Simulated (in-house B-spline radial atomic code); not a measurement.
Removal energies of one electron outside the [Ar] 3d10 core along the 29-electron series, with the parts due to correlation (partial-wave tail included) and to Breit and QED terms, both contained in the total; recoil is left out. Computed with a B-spline radial code for spherical atoms: frozen-core Dirac-Hartree-Fock with a screened correlation potential.

| ion | Z | removal energy of 5s1/2 (eV) | correlation part of 5s1/2 (eV) | Breit and QED part of 5s1/2 (eV) | removal energy of 4p3/2 (eV) | correlation part of 4p3/2 (eV) | Breit and QED part of 4p3/2 (eV) |
| --- | --- | --- | --- | --- | --- | --- | --- |
| Np64+ | 93 | 2861.18 | 1.123 | -4.087 | 4254.55 | 1.8379 | -4.8191 |
| Pu65+ | 94 | 2951.48 | 1.1325 | -4.2818 | 4380.93 | 1.8431 | -5.0244 |
| Am66+ | 95 | 3043.59 | 1.1422 | -4.4853 | 4509.27 | 1.8479 | -5.2356 |
| Cm67+ | 96 | 3137.51 | 1.1521 | -4.6975 | 4639.57 | 1.8527 | -5.4525 |
| Bk68+ | 97 | 3233.21 | 1.1621 | -4.9162 | 4771.84 | 1.8574 | -5.6751 |
| Cf69+ | 98 | 3330.74 | 1.1722 | -5.1425 | 4906.08 | 1.8619 | -5.9042 |
| Es70+ | 99 | ? | ? | ? | ? | ? | ? |
| Fm71+ | 100 | ? | ? | ? | ? | ? | ? |
| Md72+ | 101 | 3634.68 | 1.204 | -5.8704 | 5320.75 | 1.8759 | -6.6284 |
| No73+ | 102 | ? | ? | ? | ? | ? | ? |
| Lr74+ | 103 | 3847.11 | 1.2264 | -6.3977 | 5607.21 | 1.885 | -7.1431 |

(1) Fill in the row of Es70+.

(2) Fill in the row of Fm71+.

(3) Fill in the row of No73+.

Results:

(1) removal energy of 5s1/2 (eV): 3430.14; correlation part of 5s1/2 (eV): 1.1824; Breit and QED part of 5s1/2 (eV): -5.3771; removal energy of 4p3/2 (eV): 5042.31; correlation part of 4p3/2 (eV): 1.8665; Breit and QED part of 4p3/2 (eV): -6.1392.

(2) removal energy of 5s1/2 (eV): 3531.43; correlation part of 5s1/2 (eV): 1.1935; Breit and QED part of 5s1/2 (eV): -5.6193; removal energy of 4p3/2 (eV): 5180.53; correlation part of 4p3/2 (eV): 1.8714; Breit and QED part of 4p3/2 (eV): -6.3807.

(3) removal energy of 5s1/2 (eV): 3739.91; correlation part of 5s1/2 (eV): 1.2148; Breit and QED part of 5s1/2 (eV): -6.1301; removal energy of 4p3/2 (eV): 5462.97; correlation part of 4p3/2 (eV): 1.8806; Breit and QED part of 4p3/2 (eV): -6.8824.

Cost: 11 timed runs behind this took 42 s to 1.9 min of wall time each (median 79 s), on one thread (processor not recorded).
